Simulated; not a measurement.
Input file for In(OH)3(OH2) (H5InO4), SMILES O.[OH][In]([OH])[OH] (of its parts, which are bonded in the computed structure), neutral, multiplicity 1, PBE0-D3(BJ)/def2-SVP.

Input:
```yaml
crystal:
  periodic: [false, false, false]
  atoms:
    - {symbol: In, position_ang: [0.20009714, -0.10345728, -0.08571516]}
    - {symbol: O, position_ang: [0.98450761, 1.66167950, -0.69820796]}
    - {symbol: H, position_ang: [1.94412413, 1.66548423, -0.51523763]}
    - {symbol: O, position_ang: [1.26485138, -1.55249458, 0.83316161]}
    - {symbol: H, position_ang: [0.68976287, -2.33914703, 0.91134895]}
    - {symbol: O, position_ang: [-1.67181815, -0.47466873, -0.92678962]}
    - {symbol: H, position_ang: [-1.72415953, -0.10015173, -1.82699929]}
    - {symbol: O, position_ang: [-1.48878244, 0.81091669, 1.28841174]}
    - {symbol: H, position_ang: [-2.01649454, 0.50009198, 0.47925632]}
    - {symbol: H, position_ang: [-1.40805984, 1.77966628, 1.17906868]}
basis:
  gaussian:
    orbitals: def2-SVP
hamiltonian:
  xc: pbe0
  dispersion: d3bj
relax: {f_tol: 0.002, max_steps: 200}
```

It prints:

```
Functional definition: PBE0
integrals: 0.06 GiB planned
1194 factors; integrals over basis functions are off by at most 4.2e-4 eV
mean field: 0.48 GiB planned
mean field evaluation 1: about -13414.1107 eV, gradient 9.2e1 eV
mean field evaluation 2: about -13380.5320 eV, gradient 1.6e2 eV
mean field evaluation 4: about -13429.2953 eV, gradient 9.2e0 eV
mean field evaluation 8: about -13429.4857 eV, gradient 1.9e-1 eV
mean field evaluation 16: about -13429.4858 eV, gradient 2.3e-5 eV
mean field -13429.48576117 eV, -493.5244988905 hartree, gradient 2.3e-5 eV, S^2 0.000000; 0 other end points of the search recorded, 0 dependent functions left out
the calculation of the forces begins
reference -13429.48580149 eV, -493.5245003724 hartree; 29, 29 occupied and 78, 78 virtual orbitals, 1194 factors
relax step   1: F+E_penalty+E_count = -13429.62953655 eV  Δ(F+E_penalty+E_count) = +0.000e0 eV  max|allowed force component| = 7.671e-1 eV/Å  Δτ_max = 0.0000 Å  (27 SCF iters, accepted)
these checks for a lower state are left out or cut short: starts, cluster_reference, orbital_swaps, neighbouring_geometries, increment
integrals: 0.07 GiB planned
1194 factors; integrals over basis functions are off by at most 4.1e-4 eV
mean field: 0.48 GiB planned
mean field -13429.52769652 eV, -493.5260399863 hartree, gradient 5.2e-5 eV, S^2 0.000000; 0 other end points of the search recorded, 0 dependent functions left out
the calculation of the forces begins
reference -13429.52773694 eV, -493.5260414718 hartree; 29, 29 occupied and 78, 78 virtual orbitals, 1194 factors
relax step   2: F+E_penalty+E_count = -13429.67261078 eV  Δ(F+E_penalty+E_count) = -4.307e-2 eV  max|allowed force component| = 3.268e-1 eV/Å  Δτ_max = 0.0530 Å  (26 SCF iters, accepted)
these checks for a lower state are left out or cut short: starts, cluster_reference, orbital_swaps, neighbouring_geometries, increment
integrals: 0.07 GiB planned
1194 factors; integrals over basis functions are off by at most 4.3e-4 eV
mean field: 0.48 GiB planned
mean field -13429.53528389 eV, -493.5263188168 hartree, gradient 3.1e-5 eV, S^2 0.000000; 0 other end points of the search recorded, 0 dependent functions left out
the calculation of the forces begins
reference -13429.53532428 eV, -493.5263203014 hartree; 29, 29 occupied and 78, 78 virtual orbitals, 1194 factors
relax step   3: F+E_penalty+E_count = -13429.68017952 eV  Δ(F+E_penalty+E_count) = -7.569e-3 eV  max|allowed force component| = 3.435e-1 eV/Å  Δτ_max = 0.0767 Å  (26 SCF iters, accepted)
these checks for a lower state are left out or cut short: starts, cluster_reference, orbital_swaps, neighbouring_geometries, increment
integrals: 0.07 GiB planned
1194 factors; integrals over basis functions are off by at most 3.9e-4 eV
mean field: 0.48 GiB planned
mean field -13429.54115766 eV, -493.5265346740 hartree, gradient 3.6e-5 eV, S^2 0.000000; 0 other end points of the search recorded, 0 dependent functions left out
the calculation of the forces begins
reference -13429.54119800 eV, -493.5265361564 hartree; 29, 29 occupied and 78, 78 virtual orbitals, 1194 factors
relax step   4: F+E_penalty+E_count = -13429.68564252 eV  Δ(F+E_penalty+E_count) = -5.463e-3 eV  max|allowed force component| = 9.721e-2 eV/Å  Δτ_max = 0.0565 Å  (26 SCF iters, accepted)
these checks for a lower state are left out or cut short: starts, cluster_reference, orbital_swaps, neighbouring_geometries, increment
integrals: 0.07 GiB planned
1194 factors; integrals over basis functions are off by at most 4.0e-4 eV
mean field: 0.48 GiB planned
mean field evaluation 32: about -13429.5387 eV, gradient 1.2e0 eV
mean field -13429.54301004 eV, -493.5266027479 hartree, gradient 4.1e-5 eV, S^2 0.000000; 0 other end points of the search recorded, 0 dependent functions left out
the calculation of the forces begins
reference -13429.54305035 eV, -493.5266042292 hartree; 29, 29 occupied and 78, 78 virtual orbitals, 1194 factors
relax step   5: F+E_penalty+E_count = -13429.68722504 eV  Δ(F+E_penalty+E_count) = -1.583e-3 eV  max|allowed force component| = 4.835e-2 eV/Å  Δτ_max = 0.0179 Å  (25 SCF iters, accepted)
these checks for a lower state are left out or cut short: starts, cluster_reference, orbital_swaps, neighbouring_geometries, increment
integrals: 0.07 GiB planned
1194 factors; integrals over basis functions are off by at most 4.0e-4 eV
mean field: 0.48 GiB planned
mean field -13429.54108737 eV, -493.5265320908 hartree, gradient 3.3e-5 eV, S^2 0.000000; 0 other end points of the search recorded, 0 dependent functions left out
the calculation of the forces begins
reference -13429.54112769 eV, -493.5265335727 hartree; 29, 29 occupied and 78, 78 virtual orbitals, 1194 factors
relax step   6: F+E_penalty+E_count = -13429.68517967 eV  Δ(F+E_penalty+E_count) = +2.045e-3 eV  max|allowed force component| = 1.838e-1 eV/Å  Δτ_max = 0.0322 Å  (26 SCF iters, rejected (line search))
these checks for a lower state are left out or cut short: starts, cluster_reference, orbital_swaps, neighbouring_geometries, increment
integrals: 0.07 GiB planned
1194 factors; integrals over basis functions are off by at most 4.0e-4 eV
mean field: 0.48 GiB planned
mean field -13429.54362306 eV, -493.5266252757 hartree, gradient 4.2e-5 eV, S^2 0.000000; 0 other end points of the search recorded, 0 dependent functions left out
the calculation of the forces begins
reference -13429.54366336 eV, -493.5266267569 hartree; 29, 29 occupied and 78, 78 virtual orbitals, 1194 factors
relax step   7: F+E_penalty+E_count = -13429.68770201 eV  Δ(F+E_penalty+E_count) = -4.770e-4 eV  max|allowed force component| = 2.016e-2 eV/Å  Δτ_max = 0.0151 Å  (27 SCF iters, accepted)
these checks for a lower state are left out or cut short: starts, cluster_reference, orbital_swaps, neighbouring_geometries, increment
integrals: 0.07 GiB planned
1194 factors; integrals over basis functions are off by at most 4.0e-4 eV
mean field: 0.48 GiB planned
mean field -13429.54377962 eV, -493.5266310293 hartree, gradient 1.0e-5 eV, S^2 0.000000; 0 other end points of the search recorded, 0 dependent functions left out
the calculation of the forces begins
reference -13429.54381993 eV, -493.5266325106 hartree; 29, 29 occupied and 78, 78 virtual orbitals, 1194 factors
relax step   8: F+E_penalty+E_count = -13429.68782319 eV  Δ(F+E_penalty+E_count) = -1.212e-4 eV  max|allowed force component| = 1.619e-2 eV/Å  Δτ_max = 0.0058 Å  (24 SCF iters, accepted)
these checks for a lower state are left out or cut short: starts, cluster_reference, orbital_swaps, neighbouring_geometries, increment
integrals: 0.07 GiB planned
1194 factors; integrals over basis functions are off by at most 4.0e-4 eV
mean field: 0.48 GiB planned
mean field -13429.54387864 eV, -493.5266346683 hartree, gradient 1.8e-5 eV, S^2 0.000000; 0 other end points of the search recorded, 0 dependent functions left out
the calculation of the forces begins
reference -13429.54391895 eV, -493.5266361497 hartree; 29, 29 occupied and 78, 78 virtual orbitals, 1194 factors
relax step   9: F+E_penalty+E_count = -13429.68789510 eV  Δ(F+E_penalty+E_count) = -7.191e-5 eV  max|allowed force component| = 9.819e-3 eV/Å  Δτ_max = 0.0070 Å  (24 SCF iters, accepted)
these checks for a lower state are left out or cut short: starts, cluster_reference, orbital_swaps, neighbouring_geometries, increment
integrals: 0.07 GiB planned
1194 factors; integrals over basis functions are off by at most 4.1e-4 eV
mean field: 0.48 GiB planned
mean field evaluation 64: about -13429.5439 eV, gradient 1.4e-5 eV
mean field -13429.54386473 eV, -493.5266341572 hartree, gradient 1.4e-5 eV, S^2 0.000000; 0 other end points of the search recorded, 0 dependent functions left out
the calculation of the forces begins
reference -13429.54390505 eV, -493.5266356386 hartree; 29, 29 occupied and 78, 78 virtual orbitals, 1194 factors
relax step  10: F+E_penalty+E_count = -13429.68790683 eV  Δ(F+E_penalty+E_count) = -1.173e-5 eV  max|allowed force component| = 1.664e-2 eV/Å  Δτ_max = 0.0046 Å  (24 SCF iters, accepted)
these checks for a lower state are left out or cut short: starts, cluster_reference, orbital_swaps, neighbouring_geometries, increment
integrals: 0.07 GiB planned
1194 factors; integrals over basis functions are off by at most 4.0e-4 eV
mean field: 0.48 GiB planned
mean field -13429.54386613 eV, -493.5266342086 hartree, gradient 4.6e-5 eV, S^2 0.000000; 0 other end points of the search recorded, 0 dependent functions left out
the calculation of the forces begins
reference -13429.54390644 eV, -493.5266356900 hartree; 29, 29 occupied and 78, 78 virtual orbitals, 1194 factors
relax step  11: F+E_penalty+E_count = -13429.68791806 eV  Δ(F+E_penalty+E_count) = -1.122e-5 eV  max|allowed force component| = 5.381e-3 eV/Å  Δτ_max = 0.0028 Å  (20 SCF iters, accepted)
these checks for a lower state are left out or cut short: starts, cluster_reference, orbital_swaps, neighbouring_geometries, increment
integrals: 0.07 GiB planned
1194 factors; integrals over basis functions are off by at most 4.0e-4 eV
mean field: 0.48 GiB planned
mean field -13429.54385656 eV, -493.5266338568 hartree, gradient 4.8e-5 eV, S^2 0.000000; 0 other end points of the search recorded, 0 dependent functions left out
the calculation of the forces begins
reference -13429.54389687 eV, -493.5266353382 hartree; 29, 29 occupied and 78, 78 virtual orbitals, 1194 factors
relax step  12: F+E_penalty+E_count = -13429.68792349 eV  Δ(F+E_penalty+E_count) = -5.431e-6 eV  max|allowed force component| = 4.744e-3 eV/Å  Δτ_max = 0.0027 Å  (20 SCF iters, accepted)
these checks for a lower state are left out or cut short: starts, cluster_reference, orbital_swaps, neighbouring_geometries, increment
integrals: 0.07 GiB planned
1194 factors; integrals over basis functions are off by at most 4.0e-4 eV
mean field: 0.48 GiB planned
mean field -13429.54385237 eV, -493.5266337028 hartree, gradient 2.1e-5 eV, S^2 0.000000; 0 other end points of the search recorded, 0 dependent functions left out
the calculation of the forces begins
reference -13429.54389268 eV, -493.5266351842 hartree; 29, 29 occupied and 78, 78 virtual orbitals, 1194 factors
relax step  13: F+E_penalty+E_count = -13429.68792564 eV  Δ(F+E_penalty+E_count) = -2.149e-6 eV  max|allowed force component| = 1.426e-3 eV/Å  Δτ_max = 0.0018 Å  (20 SCF iters, accepted)
integrals: 0.07 GiB planned
1194 factors; integrals over basis functions are off by at most 4.0e-4 eV
mean field: 0.48 GiB planned
mean field -13429.54385237 eV, -493.5266337028 hartree, gradient 2.1e-5 eV, S^2 0.000000; 1 other end points of the search recorded, 0 dependent functions left out
the calculation of the forces begins
reference -13429.54389268 eV, -493.5266351842 hartree; 29, 29 occupied and 78, 78 virtual orbitals, 1194 factors
Total energy: -13429.68796595 eV, -493.5319297792 hartree
Atom 0 at     0.182542    -0.087506    -0.104127 Å, force    -0.000307     0.001286    -0.000193 eV/Å
Atom 1 at     1.004271     1.640881    -0.681324 Å, force    -0.000051    -0.001297     0.000548 eV/Å
Atom 2 at     1.951480     1.664397    -0.505080 Å, force     0.000232     0.000530    -0.000196 eV/Å
Atom 3 at     1.229466    -1.525965     0.793709 Å, force    -0.000033     0.000166    -0.000225 eV/Å
Atom 4 at     0.689340    -2.314964     0.918009 Å, force    -0.000007    -0.000261     0.000061 eV/Å
Atom 5 at    -1.648655    -0.449161    -0.942858 Å, force     0.000794    -0.000104    -0.000389 eV/Å
Atom 6 at    -1.723510    -0.197847    -1.869456 Å, force    -0.000461    -0.000216     0.000700 eV/Å
Atom 7 at    -1.459675     0.809395     1.273418 Å, force    -0.000262    -0.001112     0.000484 eV/Å
Atom 8 at    -2.036643     0.534711     0.513881 Å, force     0.000196     0.001426     0.000119 eV/Å
Atom 9 at    -1.414587     1.773978     1.242126 Å, force    -0.000102    -0.000419    -0.000910 eV/Å
Dipole moment:    -0.229301     0.213753    -0.090808 e Å
```

Self-consistency was reached.
